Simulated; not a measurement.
`[SiH3][CH2][AlH][Cl]`, relaxed with RKS PBE-D4/def2-SVP in the Gaussian-basis code of the program from a rough embedded geometry. The force threshold is 0.03 eV/Å; the program also tests the step.

Charge 0, multiplicity 1.

Start:

```xyz
10

Si   -0.876    0.816   -0.690
C     0.408   -0.450   -0.624
Al    0.818   -0.825    1.277
Cl    1.524    0.684    2.656
H    -0.421    2.095   -0.027
H    -1.221    1.172   -2.121
H    -2.140    0.372   -0.035
H     0.014   -1.397   -1.104
H     1.308   -0.117   -1.164
H     0.586   -2.349    1.831
```

Problem. How much energy does the relaxation release, and in how many steps? (Best estimate.)

Solution. The program gave: 4.23 kcal/mol, in 15 steps, 1 of them rejected.

Problem. Which bonds change most? (Best estimate.)

Solution. Computed: Si1–C2 from 1.804 to 1.892 Å; Al3–H10 from 1.639 to 1.591 Å; Al3–Cl4 from 2.163 to 2.123 Å; C2–Al3 from 1.981 to 1.951 Å.

Problem. Give the relaxed structure. (An estimate is asked.)

Solution. The program gave:
```xyz
10

Si   -0.984    0.815   -0.756
C     0.470   -0.377   -0.545
Al    0.811   -0.885    1.308
Cl    2.115    0.327    2.466
H    -0.701    2.111   -0.043
H    -1.267    1.120   -2.204
H    -2.234    0.223   -0.154
H     0.252   -1.295   -1.134
H     1.375    0.104   -0.973
H     0.163   -2.143    2.035
```
